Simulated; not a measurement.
(1) Predict a relaxed structure of AlMe3 (C₃H₉Al), charge 0, singlet, at PBE-D4/def2-SVP.

Results:

(1) 
```xyz
13

Al   -0.007    0.002    0.006
C    -1.040    0.513   -1.596
H    -1.597   -0.327   -2.059
H    -0.371    0.940   -2.376
H    -1.774    1.315   -1.361
C     0.994    1.371    1.013
H     2.084    1.150    0.999
H     0.703    1.371    2.087
H     0.859    2.403    0.628
C     0.039   -1.883    0.589
H     0.624   -2.054    1.516
H     0.474   -2.530   -0.205
H    -0.988   -2.273    0.762
```
 This is one stationary point.

Cost: the PBE-D4/def2-SVP relaxation behind this (13 atoms in its input) took 4.7 s (wall time) on 4 threads of Arm Neoverse V1. The host was shared, and the program was a development build.
